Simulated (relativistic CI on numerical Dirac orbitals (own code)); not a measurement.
Fr XLVI: q coefficients and field-shift factors

Calculated at this level of theory: Dirac-Coulomb-Breit CI, orbitals from a KLI potential per configuration, derivatives by finite differences, unscaled Slater integrals, QED left out (own radial code, finite nucleus).

CI space (outside the closed core [Ar] 3d10): 4s²4p⁶4d⁶, 4s²4p⁶4d⁵4f, 4s²4p⁴4d⁸, 4s4p⁶4d⁷, 4p⁶4d⁸, 4s²4p⁶4d⁵5s, 4s²4p⁶4d⁴5s², 4s4p⁶4d⁶5s. Levels of other configurations are missing.

With x = (α/α₀)² − 1 an excitation energy changes as ω = ω₀ + qx; K = 2q/ω₀ is the relative enhancement. Terms are leading LS components, so labels can repeat. The field-shift factor is F = δν/δ⟨r²⟩ for the transition from the lowest level.

Lowest level 4s²4p⁶4d⁶ ³F4.

```tsv
Level	ω₀ (cm⁻¹)	q (cm⁻¹)	F (GHz/fm²)
4s²4p⁶4d⁶ ³P2	28287	3302	-1.59
4s²4p⁶4d⁶ ³P0	100081	17700	1.38
4s²4p⁶4d⁶ ⁵D3	306991	350000	18.8
4s²4p⁶4d⁶ ⁵D4	314375	341300	19.1
4s²4p⁶4d⁶ ⁵D1	324524	351100	18.6
4s²4p⁶4d⁶ ³G5	351163	341000	19.4
4s²4p⁶4d⁶ ³H6	355028	340000	20.1
4s²4p⁶4d⁶ ³F2	372555	345500	17
4s²4p⁶4d⁶ ³D3	380942	346600	18.9
4s²4p⁶4d⁶ ³P0	413992	340600	18.1
4s²4p⁶4d⁶ ³P1	433970	352200	19.1
4s²4p⁶4d⁶ ³D2	437854	358600	19.8
4s²4p⁶4d⁶ ¹G4	438018	350800	20.3
```

At this charge energies of transitions that change n are usually good to better than 1 %, and those within a shell (Δn = 0) to a few per cent.

Which transition from the lowest level has the largest |K|?

4s²4p⁶4d⁶ ⁵D3 at 306991 cm⁻¹, K = 2.28.
